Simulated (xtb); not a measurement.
xtb input (GFN2-xTB):

```bash
xtb mol.xyz --gfn 2 --ohess tight --chrg -1 --uhf 1
```
mol.xyz:
```
3

Sr     0.02499112     0.02696964    -0.03063526
F     -0.26311206     1.54120301    -1.34814012
F      0.26660805    -1.50651123     1.35539713
```

Output:

```
-----------------------------------------------------------
     |                   =====================                   |
     |                           x T B                           |
     |                   =====================                   |
     |                         S. Grimme                         |
     |          Mulliken Center for Theoretical Chemistry        |
     |                    University of Bonn                     |
      -----------------------------------------------------------

   xtb is free software: you can redistribute it and/or modify it under
   the terms of the GNU Lesser General Public License as published by
   the Free Software Foundation, either version 3 of the License, or
   (at your option) any later version.

   xtb is distributed in the hope that it will be useful,
   but WITHOUT ANY WARRANTY; without even the implied warranty of
   MERCHANTABILITY or FITNESS FOR A PARTICULAR PURPOSE.  See the
   GNU Lesser General Public License for more details.

   Cite this work as:
   * C. Bannwarth, E. Caldeweyher, S. Ehlert, A. Hansen, P. Pracht,
     J. Seibert, S. Spicher, S. Grimme, WIREs Comput. Mol. Sci., 2020, 11,
     e01493. DOI: 10.1002/wcms.1493

   for GFN2-xTB:
   * C. Bannwarth, S. Ehlert and S. Grimme., J. Chem. Theory Comput., 2019,
     15, 1652-1671. DOI: 10.1021/acs.jctc.8b01176
   for GFN1-xTB:
   * S. Grimme, C. Bannwarth, P. Shushkov, J. Chem. Theory Comput., 2017,
     13, 1989-2009. DOI: 10.1021/acs.jctc.7b00118
   for GFN0-xTB:
   * P. Pracht, E. Caldeweyher, S. Ehlert, S. Grimme, ChemRxiv, 2019, preprint.
     DOI: 10.26434/chemrxiv.8326202.v1
   for GFN-FF:
   * S. Spicher and S. Grimme, Angew. Chem. Int. Ed., 2020, 59, 15665-15673.
     DOI: 10.1002/anie.202004239

   for ALPB and GBSA implicit solvation:
   * S. Ehlert, M. Stahn, S. Spicher, S. Grimme, J. Chem. Theory Comput.,
     2021, 17, 4250-4261. DOI: 10.1021/acs.jctc.1c00471

   for ddCOSMO and CPCM-X implicit solvation:
   * M. Stahn, S. Ehlert, S. Grimme, J. Phys. Chem. A,
     2023, XX, XXXX-XXXX. DOI: 10.1021/acs.jpca.3c04382

   for DFT-D4:
   * E. Caldeweyher, C. Bannwarth and S. Grimme, J. Chem. Phys., 2017,
     147, 034112. DOI: 10.1063/1.4993215
   * E. Caldeweyher, S. Ehlert, A. Hansen, H. Neugebauer, S. Spicher,
     C. Bannwarth and S. Grimme, J. Chem. Phys., 2019, 150, 154122.
     DOI: 10.1063/1.5090222
   * E. Caldeweyher, J.-M. Mewes, S. Ehlert and S. Grimme, Phys. Chem. Chem. Phys.
     2020, 22, 8499-8512. DOI: 10.1039/D0CP00502A

   for sTDA-xTB:
   * S. Grimme and C. Bannwarth, J. Chem. Phys., 2016, 145, 054103.
     DOI: 10.1063/1.4959605

   in the mass-spec context:
   * V. Asgeirsson, C. Bauer and S. Grimme, Chem. Sci., 2017, 8, 4879.
[...]
 q only:        0.206      -0.124      -0.125
   full:        0.178      -0.114      -0.108       0.604
molecular quadrupole (traceless):
                xx          xy          yy          xz          yz          zz
 q only:        8.285       2.515      -5.687      -2.226      12.753      -2.598
  q+dip:        8.395       2.557      -5.761      -2.246      12.935      -2.635
   full:        9.470       2.920      -6.495      -2.497      14.629      -2.975

           -------------------------------------------------
          |                Geometry Summary                 |
           -------------------------------------------------

      molecular mass/u    :      125.6134508
   center of mass at/Å    :        0.0805761      -0.0065300      -0.0523019
  moments of inertia/u·Å² :        0.1552123E+01   0.1456617E+03   0.1472138E+03
rotational constants/cm⁻¹ :        0.1086102E+02   0.1157314E+00   0.1145112E+00

 * 2 selected distances

     #   Z          #   Z                                           value/Å
     1  38 Sr       2   9 F                                       1.9727934 (min)
     1  38 Sr       3   9 F                                       1.9728819 (max)

 * 1 distinct bonds (by element types)

   Z      Z             #   av. dist./Å        max./Å        min./Å
   9 F   38 Sr          2     1.9728377     1.9728819     1.9727934

           -------------------------------------------------
          |               Frequency Printout                |
           -------------------------------------------------
 projected vibrational frequencies (cm⁻¹)
eigval :       -0.00    -0.00    -0.00     0.00     0.00     0.00
eigval :       37.06   347.35   404.57
 reduced masses (amu)
   1: 22.16   2: 65.02   3: 60.42   4: 31.92   5: 75.92   6: 23.11   7: 39.47   8: 19.28
   9: 39.54
 IR intensities (km·mol⁻¹)
   1: 11.24   2:  8.95   3: 11.92   4: 16.55   5:  3.68   6:  0.94   7: 29.21   8:  0.12
   9: 59.05
 Raman intensities (Ä⁴*amu⁻¹)
   1:  0.00   2:  0.00   3:  0.00   4:  0.00   5:  0.00   6:  0.00   7:  0.00   8:  0.00
   9:  0.00
 output can be read by thermo (or use thermo option).
 writing <g98.out> molden fake output.
 recommended (thermochemical) frequency scaling factor: 1.0
           -------------------------------------------------
          |             Thermodynamic Functions             |
           -------------------------------------------------

c1  symmetry found (for desy threshold:  0.10E+00) used in thermo

          ...................................................
          :                      SETUP                      :
          :.................................................:
          :  # frequencies                           3      :
          :  # imaginary freq.                       0      :
          :  linear?                             false      :
          :  only rotor calc.                    false      :
          :  symmetry                               c1      :
          :  rotational number                       1      :
          :  scaling factor                  1.0000000      :
          :  rotor cutoff                   50.0000000 cm⁻¹ :
          :  imag. cutoff                  -20.0000000 cm⁻¹ :
          :.................................................:

    mode    ω/cm⁻¹     T·S(HO)/kcal·mol⁻¹    T·S(FR)/kcal·mol⁻¹   T·S(vib)
   ------------------------------------------------------------------------
       1     37.06    -1.61313 ( 23.18%)    -1.14392 ( 76.82%)    -1.25268
   ------------------------------------------------------------------------

   temp. (K)  partition function   enthalpy   heat capacity  entropy
Note: The following floating-point exceptions are signalling: IEEE_UNDERFLOW_FLAG IEEE_DENORMAL
normal termination of xtb
                                   cal/mol     cal/K/mol   cal/K/mol   J/K/mol
 298.15  VIB   8.75                  961.020      4.263      6.326
         ROT  0.139E+05              888.752      2.981     21.944
         INT  0.122E+06             1849.772      7.244     28.270
         TR   0.136E+28             1481.254      4.968     40.379
         TOT                        3331.0262    12.2124    68.6495   287.2293

       T/K    H(0)-H(T)+PV         H(T)/Eh          T*S/Eh         G(T)/Eh
   ------------------------------------------------------------------------
    298.15    0.530833E-02    0.710575E-02    0.326176E-01   -0.255118E-01
   ------------------------------------------------------------------------

         :::::::::::::::::::::::::::::::::::::::::::::::::::::
         ::                  THERMODYNAMIC                  ::
         :::::::::::::::::::::::::::::::::::::::::::::::::::::
         :: total free energy         -10.324271496288 Eh   ::
         ::.................................................::
         :: total energy              -10.298759676166 Eh   ::
         :: zero point energy           0.001797422089 Eh   ::
         :: G(RRHO) w/o ZPVE           -0.027309242211 Eh   ::
         :: G(RRHO) contrib.           -0.025511820121 Eh   ::
         :::::::::::::::::::::::::::::::::::::::::::::::::::::

optimized geometry written to: xtbopt.xyz

           -------------------------------------------------
          | TOTAL ENERGY              -10.298759676166 Eh   |
          | TOTAL ENTHALPY            -10.291653925997 Eh   |
          | TOTAL FREE ENERGY         -10.324271496288 Eh   |
          | GRADIENT NORM               0.000103051141 Eh/α |
          | HOMO-LUMO GAP               5.880865027519 eV   |
           -------------------------------------------------

------------------------------------------------------------------------
------------------------------------------------------------------------
 total:
 SCF:
 ANC optimizer:
 analytical hessian:
```
